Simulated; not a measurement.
One change: `CBOC=O` becomes `O=CO[SiH2]F`.

PBE0-D4/def2-TZVP geometries, multiplicity 1. Each molecule was computed in one conformer, which needn't be the lowest.

```json
{"property": "HOMO energy (B3LYP/def2-TZVPP) / eV", "`CBOC=O`": "-8.32"}
{"property": "ideal-gas entropy at 298 K and 1 bar (rigid rotor, harmonic PBE0-D4/def2-TZVP) / J/(mol·K)", "`CBOC=O`": "326"}
{"property": "HOMO–LUMO gap (ωB97M-V/def2-TZVPP) / eV", "`CBOC=O`": "12.08"}
{"property": "size of the dipole moment (B3LYP/def2-TZVPP) / D", "`CBOC=O`": "2.02"}
{"property": "LUMO energy (PBE0/def2-TZVPP) / eV", "`CBOC=O`": "-1.08"}
{"property": "zero-point energy (PBE0-D4/def2-TZVP) / kJ/mol", "`CBOC=O`": "192.7"}
```

**Question.** Give the same properties after the change, and the shifts. (Best estimate.)

**Answer.** The program gave:
```csv
property,`O=CO[SiH2]F`,shift
HOMO energy (B3LYP/def2-TZVPP) / eV,-8.54,-0.22
"ideal-gas entropy at 298 K and 1 bar (rigid rotor, harmonic PBE0-D4/def2-TZVP) / J/(mol·K)",323,-3
HOMO–LUMO gap (ωB97M-V/def2-TZVPP) / eV,12.73,0.65
size of the dipole moment (B3LYP/def2-TZVPP) / D,2.29,0.27
LUMO energy (PBE0/def2-TZVPP) / eV,-0.70,0.38
zero-point energy (PBE0-D4/def2-TZVP) / kJ/mol,117.5,-75.2
```

With PBE0 the HOMO falls by 0.22 eV and the LUMO rises by 0.38 eV, so the gap widens by about 0.60 eV. PBE moves the HOMO by -0.21 eV and ωB97M-V by -0.23 eV. The zero-point energy changes by -75.2 kJ/mol with -6 modes. Dipoles are sizes alone; their direction can turn.

B3LYP here is the variant with VWN-RPA as its local correlation; programs differ in this.

Positive LUMOs are unbound, so they and the gaps depend on the basis.

Wall-clock times of runs on species here (8 to 10 atoms): PBE0-D4/def2-TZVPP single point (2 runs), 2.3 to 2.6 s each; B97M-V/def2-TZVPP single point (2 runs), 7 to 10 s each; wB97M-V/def2-TZVPP single point (2 runs), 8.5 to 11 s each; PBE0-D4/def2-TZVP relaxation (2 runs), 28 to 38 s each; PBE0-D4/def2-TZVP vibrational analysis (2 runs), 1.7 to 1.9 min each. They ran on 2 threads of Arm Neoverse V2 or Intel Xeon Platinum 8488C. The hosts were shared, so the times are rough. The program was a development build.
